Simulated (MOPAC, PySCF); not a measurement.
C7H8OS2Si, SMILES `COc1csc2cc([SiH3])sc12` (C–O–C–C torsion 0°), neutral singlet in the gas phase. 

Cartesian coordinates (Å):
SMILES: s1c2c(OC)csc2cc1[SiH3]
```xyz
19

C     -3.7264    -0.2985     0.8996
O     -2.3350    -0.4183     1.0167
C     -1.5986     0.0653     0.0071
C     -2.0240     0.6746    -1.1506
S     -0.7147     1.1495    -2.1916
C      0.4470     0.5273    -1.0707
C      1.8633     0.4409    -1.0211
C      2.3033    -0.1684     0.1354
Si     4.0825    -0.4850     0.6054
S      0.9775    -0.6372     1.1657
C     -0.1743    -0.0168     0.0477
H     -4.1033    -0.8386     0.0128
H     -4.0344     0.7599     0.8288
H     -4.1638    -0.7408     1.8030
H     -3.0473     0.8763    -1.4593
H      2.5365     0.8079    -1.7969
H      4.3427    -1.9451     0.7860
H      4.9338     0.0431    -0.5011
H      4.4353     0.2042     1.8832
```
Charge 0, multiplicity 1.

All levels are single points at this geometry (PBE0-D3(BJ)/def2-SVP); Pople sets use spherical d functions. Orbital energies aren't observables, and empty levels follow the basis.

PM6 in MOPAC gives gap (eV) = 7.21.

**Question.** Estimate the gap (eV) from each of these levels: M06-2X/def2-TZVP in PySCF; B3LYP/6-311+G** in PySCF; BP86/6-31G* in PySCF; HF/6-31G* in PySCF; PM7 in MOPAC.

**Answer.** 
| level | gap (eV) |
|---|---|
| M06-2X/def2-TZVP in PySCF | 6.76 |
| B3LYP/6-311+G** in PySCF | 4.63 |
| BP86/6-31G* in PySCF | 3.30 |
| HF/6-31G* in PySCF | 10.39 |
| PM7 in MOPAC | 7.12 |
